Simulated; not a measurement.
Values are calculated unless marked as measured or tabulated.
Species: Xe I. Configuration: [Kr] 4d8 5s2 5p6 6p2 (not the ground configuration). Level of theory: Dirac Kohn-Sham, PBE, spin-unpolarised, spherical densities, finite nucleus; open shells fill j = l - 1/2 first; Fermi nuclear charge, rms radius 4.7859 fm (a radial shooting solver on a logarithmic mesh with Libxc functionals).

Spin-orbit splittings of the eigenvalues, e(l+1/2) - e(l-1/2), with zeta = 2 splitting/(2l+1) and mean radii in bohr:

shell  occ.  splitting (eV)  zeta (eV)  <r> j=l-1/2  <r> j=l+1/2
2p        6           324.6      216.4      0.09621       0.1020
3p        6           61.74      41.16       0.2960       0.3077
3d       10           13.06      5.223       0.2784       0.2821
4p        6           12.72      8.482       0.7354       0.7616
4d        8           2.142     0.8568       0.8401       0.8496
5p        6           1.830      1.220        1.920        1.996
5d        0          0.1387    0.05549        3.228        3.289
6p        2          0.1386    0.09237        6.009        6.205

Timing: the calculation behind this took 0.2 s of wall time on one thread of Arm Neoverse N1. The host was shared with other jobs.
